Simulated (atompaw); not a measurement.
## Pseudopotential generation for manganese: PAW (atompaw), LDA (PW92), scalar-relativistic.

```json
{
 "Element": "Mn",
 "Generator": "atompaw 4.2.0.5",
 "Type": "PAW",
 "Functional": "LDA (PW92)",
 "Relativity": "scalar-relativistic",
 "Frozen core": "[Ne] 3s2",
 "Valence charge": "13",
 "Reference configuration": "3p6 3d5 4s2 4p0",
 "Partial waves": "4s (bound): rc 2.75 bohr; 4s channel at 0.7 Ry: rc 2.75 bohr; 3p (bound): rc 1.55 bohr; 4p (bound, empty): rc 2.75 bohr; 3d (bound): rc 1.25 bohr; 3d channel at 2.35 Ry: rc 1.25 bohr",
 "Local potential": "bessel scheme, radius 2.05 bohr",
 "Core correction": "smooth core density matched at 1.80 bohr",
 "Augmentation charge": "sinc compensation charge, radius 2.10 bohr; PAW radius 2.75 bohr; waves and projectors: custom polynom vanderbiltortho"
}
```

All-electron outer shells of the reference configuration (LDA (PW92), scalar-relativistic, ld1.x):

| shell | level (eV) | outermost node (bohr) | outermost maximum (bohr) |
| --- | --- | --- | --- |
| 2p | -629.76 | – | 0.19 |
| 3s | -85.41 | 0.34 | 0.74 |
| 3p | -54.49 | 0.31 | 0.75 |
| 3d | -7.01 | – | 0.75 |
| 4s | -5.28 | 1.06 | 2.47 |
| 4p | -1.47 | 1.16 | 3.38 |

**Question.** Does the generator finish with these settings?

**Answer.** Yes, a potential is produced.

**Question.** Estimate the cutoffs (Ry, on a coarse ladder) from which the occupation-weighted sum of valence levels, in a spherical-Bessel basis at the reference potential, stays within 10 and 1 mRy of its value at 400 Ry.

**Answer.** 90 Ry and 120 Ry.

**Question.** Does the potential have ghost states?

**Answer.** No extra level below or beside the all-electron valence levels (s, p, d, f tested).

**Question.** Is the overlap operator S = 1 + Σ q|β⟩⟨β| positive definite (Bessel basis up to 400 Ry)?

**Answer.** Yes: its lowest eigenvalue is 0.13 (s channel).

**Question.** Which valence shell sets the plane-wave cutoff?

**Answer.** 3d: its level needs 90 Ry to come within 1 mRy, against 50 Ry for 3p.

Run time: the atompaw run behind this took 5.1 s of wall time on one thread (processor not recorded).
